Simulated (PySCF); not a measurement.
Al2(mu-OMe)2(H)4 (C2H10Al2O2), SMILES C[O][AlH2].C[O][AlH2] (of the two monomers; the molecule is their bridged dimer), neutral, multiplicity 1. Atoms are numbered in the order given.

```xyz
16

Al     0.0000     0.0000     1.4340
Al     0.0000     0.0000    -1.4340
O     -1.2006    -0.2250     0.0000
C     -2.6049     0.0290     0.0000
H     -2.8887     0.6156     0.8988
H     -3.1702    -0.9262     0.0000
H     -2.8887     0.6156    -0.8988
H     -0.4055     1.3415     2.2089
H      0.4055    -1.3415     2.2089
O      1.2006     0.2250     0.0000
C      2.6049    -0.0290     0.0000
H      2.8887    -0.6156    -0.8988
H      2.8887    -0.6156     0.8988
H      3.1702     0.9262     0.0000
H     -0.4055     1.3415    -2.2089
H      0.4055    -1.3415    -2.2089
```

Coordinates come from a PBE-D3(BJ)/def2-SVP optimisation. The isomer is the one that the SMILES or the coordinates give; other isomers of the formula were not compared.

All values below come from PBE0/def2-TZVP (PySCF).

Symmetry labels are those of the subgroup C2h that the program uses (full group C2h).

Computed valence orbital energies around the gap with their symmetry:
```csv
orbital,symmetry,energy (eV)
HOMO−7,Au,-11.01
HOMO−6,Ag,-10.05
HOMO−5,Bg,-10.00
HOMO−4,Bu,-9.74
HOMO−3,Ag,-9.07
HOMO−2,Au,-9.01
HOMO−1,Bg,-8.03
HOMO,Bu,-7.69
LUMO,Bu,-0.45
LUMO+1,Bg,0.71
LUMO+2,Ag,0.75
LUMO+3,Ag,1.34
```
